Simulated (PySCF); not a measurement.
# [Pm(CN)2]+ at several levels of theory

Computed with PySCF 2.14.0 (density fitting, no spin-orbit coupling) at the geometry relaxed with PBE0:

```xyz
5
[Pm(CN)2]+ (singlet in the valence; each metal's 4f electrons, 4 of them, lie in its core potential, out of spins and levels)
Pm    0.0000    0.0000   -0.6179
C     1.9050    0.0000    0.6902
N     2.9054    0.0000    1.2940
C    -1.9050    0.0000    0.6902
N    -2.9054    0.0000    1.2940
```

```json
{"level": "PBE0", "basis": "Pm lcecp-1-SVP with ECP50, C def2-SVP, N def2-SVP", "state": "singlet", "HOMO (eV)": "-14.02", "gap (eV)": "5.60", "charge on Pm1 (e)": "1.63", "population of f-type functions on Pm1 (polarisation alone where 4f lies in the core)": "0.04", "dipole about the centre of mass (D)": "8.39", "largest force component (eV/Å)": "0.01"}
{"level": "BP86", "basis": "the same", "state": "singlet", "HOMO (eV)": "-12.51", "gap (eV)": "3.33", "charge on Pm1 (e)": "1.49", "population of f-type functions on Pm1 (polarisation alone where 4f lies in the core)": "0.03", "dipole about the centre of mass (D)": "7.77", "largest force component (eV/Å)": "1.53"}
{"level": "PBE0", "basis": "Pm lcecp-1-TZVP with ECP50, C def2-TZVP, N def2-TZVP", "state": "singlet", "HOMO (eV)": "-14.01", "gap (eV)": "5.60", "charge on Pm1 (e)": "1.91", "population of f-type functions on Pm1 (polarisation alone where 4f lies in the core)": "0.03", "dipole about the centre of mass (D)": "8.51", "largest force component (eV/Å)": "0.77"}
```

In the lcecp rows the 4f levels are missing from HOMO and gap, and the state counts the valence alone.

Charges are Mulliken's, which hang on the basis. The relaxation used the grid (50, 194), these runs (75, 302) or, all-electron (x2c bases, spin-free X2C Hamiltonian), (99, 590).

Problem. What does CAM-B3LYP with Pm lcecp-1-SVP with ECP50, C def2-SVP, N def2-SVP give here?

Solution. state singlet, HOMO (eV) -15.32, gap (eV) 7.64, charge on Pm1 (e) 1.62, population of f-type functions on Pm1 (polarisation alone where 4f lies in the core) 0.04, dipole about the centre of mass (D) 8.69, largest force component (eV/Å) 0.65. Time: 6 s on 2 threads of Arm Neoverse V2, on a shared host, from an already converged density.

In the first row's basis the gap widens with exact exchange: 3.3 eV for BP86 (none); 5.6 eV for PBE0 (a fixed share); 7.6 eV for CAM-B3LYP (rising or full at long range).

An lcecp potential fixes the number of 4f electrons, so in runs with it no electron can move into or out of that shell.
